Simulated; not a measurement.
The radium ion Ra4+, configuration [Hg] 6p4. All-electron calculation, scalar-relativistic Kohn-Sham, PBEsol, spin-polarised, spherical densities, finite nucleus; open shells are filled with parallel spins first (spin-orbit coupling, left out, can overturn this in heavy ions); Fermi nuclear charge, rms radius 5.7211 fm. Program: a radial shooting solver on a logarithmic mesh with Libxc functionals.

Normalised radial functions P(r) = r R(r), r in bohr:

```
   r/bohr * 6s up, o 6s down (the largest magnitude, 0.939, reaches the edge; | marks zero, & curves that meet)
 0.001602                             | &
 0.002154                             |  &
 0.002872                             |  &
 0.003862                             |  &
 0.005192                             |  &
 0.006981                             |  &
 0.009385                             |  &
  0.01252                             | &
  0.01683                             &
  0.02263                           & |
  0.03042                         &   |
   0.0409                        &    |
  0.05455                          &  |
  0.07334                             |&
  0.09861                             |     &
   0.1326                             |     *o
   0.1768                             &
   0.2377                    &        |
   0.3196                     &       |
   0.4297                             |    &
   0.5777                             |              &
   0.7706                             |      &
    1.036               &             |
    1.393  &                          |
    1.873      &                      |
    2.518                  &          |
    3.358                          &  |
    4.515                             &
     6.07                             &
```

6s up: eigenvalue -70.809 eV, 5 radial nodes at r = 0.0166, 0.0678, 0.174, 0.387, 0.856 bohr, <r> = 1.62 bohr, 90 % of the charge inside 2.29 bohr. 6s down: eigenvalue -69.280 eV, 5 radial nodes at r = 0.0166, 0.0678, 0.174, 0.387, 0.855 bohr, <r> = 1.62 bohr, 90 % of the charge inside 2.29 bohr.

Run time: the run behind this needed 0.29 s (wall time) on one thread (processor not recorded).
